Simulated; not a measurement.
C₂H₆AsCu⁺, that is Cu(AsH3)(vinyl) with one electron fewer. Charge 1, multiplicity 2. Geometry PBE0-D4/def2-SVP, that of the neutral singlet; atoms count from 1.

Cartesian coordinates in Å:
```
Cu 0.1832 -0.1011 -0.2940
As 2.4947 -0.0858 -0.0857
H 3.2312 1.2162 0.1356
H 3.3697 -0.5967 -1.2080
H 3.1633 -0.8601 1.0279
C -1.7135 -0.1125 -0.4702
C -2.5914 0.2187 0.4907
H -2.1753 -0.4088 -1.4276
H -2.2806 0.5356 1.4952
H -3.6812 0.1945 0.3361
```

Question: Estimate the Mulliken populations from the PBE0/def2-TZVP orbitals of the program.

Answer: 
| atom | charge (e) | spin (α − β) | d electrons |
| --- | --- | --- | --- |
| Cu1 | 0.08 | 0.54 | 9.70 |
| As2 | 0.14 | -0.02 | – |
| H3 | 0.17 | 0.00 | – |
| H4 | 0.17 | 0.00 | – |
| H5 | 0.17 | 0.00 | – |
| C6 | -0.01 | 0.42 | – |
| C7 | -0.31 | -0.08 | – |
| H8 | 0.20 | 0.05 | – |
| H9 | 0.18 | 0.03 | – |
| H10 | 0.21 | 0.07 | – |
Mulliken values and Mayer orders depend strongly on the basis.

Question: Where does the spin sit?

Answer: Summed by element: Cu 0.54, As -0.02, H 0.15, C 0.34, of 1 unpaired in all. Largest on single atoms: Cu1 0.54, C6 0.42, C7 -0.08.

Question: And the Mayer bond orders between bonded heavy atoms (over 0.3)?

Answer: Cu1–As2 0.81 (2.32 Å); Cu1–C6 0.71 (1.90 Å); C6–C7 2.02 (1.34 Å).
